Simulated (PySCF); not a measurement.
Geometries of 3 isomers of C4H9BN2, from PBE0-D3(BJ)/def2-SVP geometry optimisation, gas phase (PySCF). One conformer each, no zero-point energy, no frequencies.

Question: Which isomer lies lowest at this level?
A.
```xyz
16
angstrom
C     -1.817    2.292   -0.050
C     -1.544    1.110    0.053
B     -1.209   -0.401    0.170
N     -2.214   -1.336   -0.178
N      0.075   -0.798    0.612
C      1.188    0.059    0.938
C      2.309    0.013   -0.090
H     -2.057    3.336   -0.136
H     -3.134   -1.042   -0.468
H     -2.098   -2.337   -0.117
H      0.291   -1.787    0.652
H      1.591   -0.203    1.935
H      0.806    1.087    1.023
H      1.941    0.336   -1.076
H      2.711   -1.007   -0.199
H      3.143    0.671    0.202
```
B.
```xyz
16
angstrom
C      2.517   -0.842    0.213
C      1.382   -0.391   -0.321
C      0.158   -0.023    0.467
C     -1.105   -0.817    0.013
N     -2.028    0.188   -0.468
B     -1.504    1.490   -0.312
N     -0.219    1.368    0.268
H      3.388   -1.092   -0.399
H      2.614   -0.982    1.295
H      1.298   -0.252   -1.407
H      0.366   -0.231    1.533
H     -1.518   -1.397    0.859
H     -0.836   -1.550   -0.770
H     -2.932   -0.087   -0.818
H     -2.053    2.520   -0.614
H      0.455    2.088    0.474
```
C.
```xyz
16
angstrom
C      2.309    0.423   -0.833
C      1.318    0.029   -0.017
C      1.334    0.467    1.354
N      1.216    0.783    2.465
C      0.114   -0.785   -0.393
B     -1.321   -0.036   -0.183
N     -1.678    0.049    1.410
H      3.124    1.059   -0.484
H      2.309    0.115   -1.882
H      0.141   -1.743    0.161
H      0.200   -1.046   -1.460
H     -1.310    1.130   -0.565
H     -2.242   -0.680   -0.675
H     -1.774   -0.877    1.830
H     -0.961    0.550    1.948
H     -2.565    0.537    1.533
```

Answer: B. That is `C1NBN[C@@H]1C=C`, 12.2 kcal/mol below the next.

```
               SMILES                            atoms numbered as above      E (Eh)  relative (kcal/mol)  relative (kJ/mol)  dipole (D)
      C=C[C@@H]1CNBN1  [CH2:1]=[CH:2][C@@H:3]1[CH2:4][NH:5][BH:6][NH:7]1  -291.69044                  0.0                0.0        1.07
           C#CB(N)NCC     [CH:1]#[C:2][B:3]([NH2:4])[NH:5][CH2:6][CH3:7]  -291.67105                 12.2               50.9        1.50
C=C(C#N)C[BH2-][NH3+]  [CH2:1]=[C:2]([C:3]#[N:4])[CH2:5][BH2-:6][NH3+:7]  -291.62400                 41.7              174.5        2.23
```

Time and hardware: 3 timed runs behind this (PBE0-D3(BJ)/def2-SVP geometry optimisation; inputs of 16 atoms) needed 38 to 85 s of wall time each, on one thread of various AMD EPYC, Arm Neoverse and Intel Xeon processors. The hosts were shared, so the times are rough.
